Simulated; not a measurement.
Bk, 97 electrons, occupied as [Rn] 5f8.5 7s2 7p0.5 (fractional occupations, a model configuration). Method: Dirac Kohn-Sham, PBE, spin-unpolarised, spherical densities, point nucleus; open shells fill j = l - 1/2 first; computed with a radial shooting solver on a logarithmic mesh with Libxc functionals.

Radial electron density D(r) = 4 pi r^2 rho(r):

```
   r/bohr * D(r) (the largest magnitude, 190, reaches the edge; | marks zero)
0.0005166 |   *
0.0007229 |     *
 0.001012 |        *
 0.001416 |             *
 0.001981 |                   *
 0.002772 |                          *
 0.003879 |                                  *
 0.005428 |                                         *
 0.007656 |                                            *
  0.01071 |                                          *
  0.01499 |                                       *
  0.02098 |                                        *
  0.02936 |                                                 *
  0.04108 |                                                      *
  0.05749 |                                              *
  0.08044 |                                              *
   0.1126 |                                                     *
   0.1575 |                                       *
   0.2204 |                                    *
   0.3084 |                                    *
   0.4316 |                 *
    0.604 |            *
   0.8452 |         *
    1.183 |    *
    1.668 |  *
    2.334 |*
    3.267 *
    4.571 *
    6.397 *
    8.951 *
    12.53 *
```

D(r) has 4 maxima, at r = 0.00791, 0.0388, 0.109, 0.267 bohr, and minima at 0.0168, 0.0685, 0.192 bohr, inside which lie 2.11, 10.83, 30.25 electrons.

The calculation behind this needed 0.17 s of wall time on one thread (processor not recorded).
